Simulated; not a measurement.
PBE against PBE0 for C2H8F2Si2 (SMILES FC[SiH]([SiH3])CF), multiplicity 1. Each level is taken at its own relaxed geometries (where no basis is named, def2-TZVP; DFT functionals carry a dispersion term only where D3 is named).

The structure compared is the lowest at PBE0 among those that both levels reach and that pass the checks made (modes over 15 cm⁻¹, clear bonding, no singlet with degenerate open orbitals and, where defined, T1 under 0.022 for singlets or 0.03 for open shells and <S²> within 0.1 of the pure value). Its geometry at PBE0:

```xyz
14

F     -0.6811     2.2120     0.4995
C     -0.9172     1.0480     1.2283
Si    -0.1084    -0.4357     0.3611
Si    -0.7944    -0.5758    -1.8785
C      1.7782    -0.2480     0.4645
F      2.1766    -0.1880     1.7979
H     -0.5004     1.1857     2.2315
H     -1.9998     0.9191     1.3261
H     -0.5140    -1.6606     1.1075
H     -0.2952     0.5857    -2.6605
H     -0.2684    -1.8243    -2.4947
H     -2.2802    -0.6021    -1.9457
H      2.2967    -1.0884    -0.0084
H      2.1078     0.6724    -0.0288
```
Charge 0, spin multiplicity 1.

| quantity | PBE | PBE0 | PBE − PBE0 |
|---|---|---|---|
| FC[SiH]([SiH3])CF (C1) above FC[SiH]([SiH3])CF (C1) [another conformation, F–C–Si–Si torsions 50/57° against 54/179°] (kcal/mol) | 0.7 | 0.6 | +0.1 |
| FC[SiH]([SiH3])CF (C1) above FC[SiH]([SiH3])CF (C1) [another conformation, C–Si–C–F torsions 56/176° against 59/68°] (kcal/mol) | 0.7 | 0.7 | 0.0 |
| FC[SiH]([SiH3])CF (Cs) above FC[SiH]([SiH3])CF (C1) [another conformation, F–C–Si–Si torsions 176° against 54/179°] (kcal/mol) | 1.5 | 1.6 | -0.1 |
| mean C–H bond (Å) | 1.103 | 1.095 | +0.008 |
| mean C–Si bond (Å) | 1.911 | 1.899 | +0.012 |
| mean F–C bond (Å) | 1.414 | 1.393 | +0.020 |
| mean Si–H bond (Å) | 1.498 | 1.488 | +0.009 |
| mean Si–Si bond (Å) | 2.355 | 2.347 | +0.009 |
| highest mode (cm⁻¹) | 3013 | 3102 | -89 |
| harmonic zero-point energy (kcal/mol) | 56.68 | 58.71 | -2.03 |

Energy differences are electronic, without zero-point terms. The ab initio and DFT runs are restricted. Only some starts were tried; other isomers or loose complexes may lie lower. Modes are matched by rank, not by symmetry. 

PBE0 is itself an approximate functional, so these are differences between two approximations. Differences are taken before rounding.
Bonds are judged by distance (1.2 times the sum of covalent radii, 1.32 for bridging hydrogen, 1.5 where pieces are held stiffly; atoms across a flat four-ring of two O, N, S or halogen bridges, and doubly bridged s-block atoms, are not joined).
